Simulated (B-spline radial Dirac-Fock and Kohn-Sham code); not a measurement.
At³⁸⁺: eigenvalues, ΔSCF and the reference

System: astatine as At³⁸⁺ in the configuration [Kr] 4d10 4f1.

The density-functional columns are spherical, spin-unpolarised Dirac-Kohn-Sham results without Breit or QED terms: −ε is minus the orbital energy of the initial state and ΔSCF the difference of two total energies. The reference in the last column comes from Dirac-Fock energy differences between relaxed states, corrected for Breit and QED terms. All numbers are from a B-spline atomic structure program, in eV; a selection of levels is shown. For the 1s level of heavy atoms much of the gap between ΔSCF and the reference is the Breit and QED part, -559.6 eV here; for other levels the error of the functional can be larger.

```
level   LDA −ε  LDA ΔSCF  Dirac-Fock
    K  97158.7   97863.7     97313.3
   L1  18882.6   19036.8     19086.8
   L2  18231.6   18424.4     18374.5
   L3  15635.7   15797.0     15806.0
   M1   5779.2    5840.9      5900.8
   M2   5484.6    5550.0      5584.2
   M3   4892.5    4952.1      4990.8
   M4   4411.4    4479.7      4485.6
   M5   4286.8    4353.2      4363.0
   N1   2403.4    2436.1      2466.5
   N2   2273.5    2306.5      2324.8
   N3   2097.9    2128.7      2149.2
   N4   1889.0    1920.6      1919.8
   N5   1853.2    1884.2      1884.7
 N6,7   1592.5    1626.0      1622.9
```

Values without a named source are computed, but for edge energies of neutral atoms, which are taken from tables.
